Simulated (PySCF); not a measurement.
Intended: CH$_{4}$BeOS (SMILES C[S][Be][OH]), singlet, at a GFN2-xTB geometry (such geometries of metal compounds can be far from the true shape), PBE0/def2-SVP (PySCF).

The PySCF input:
```python
from pyscf import gto, scf, dft

mol = gto.Mole()
mol.atom = '''
    Be   -0.68539902    0.52469684    0.72285633
    O    -1.72087644    1.31786263    1.13457334
    H    -2.43122540    1.85943895    1.43512233
    S     0.77570092   -0.60211577    0.16503451
    C     0.72326911   -0.54048604   -1.66634484
    H    -0.22858899   -0.91534920   -2.02677321
    H     1.52807703   -1.18371755   -2.00861892
    H     0.88951540    0.47470796   -2.01022549
'''
mol.basis = 'def2-svp'
mol.verbose = 3
mol.build()

mf = dft.RKS(mol)
mf.xc = '0.25*HF + 0.75*PBE + PBE'
mf.kernel()
```

It wrote (shortened):

```
converged SCF energy = -572.530864615306
```

What went wrong, and how is it mended?

The text has no comma between exchange and correlation. The run ends without an error, but with the wrong result: -572.53086 Eh against -528.24134 Eh for the correct input (-44.29 Eh). Signs: functional in use 0.25*HF + 0.75*PBE + PBE in place of pbe0. Mend: '0.25*HF + 0.75*PBE, PBE'.
```diff
 mf = dft.RKS(mol)
-mf.xc = '0.25*HF + 0.75*PBE + PBE'
+mf.xc = 'pbe0'
 mf.kernel()
```
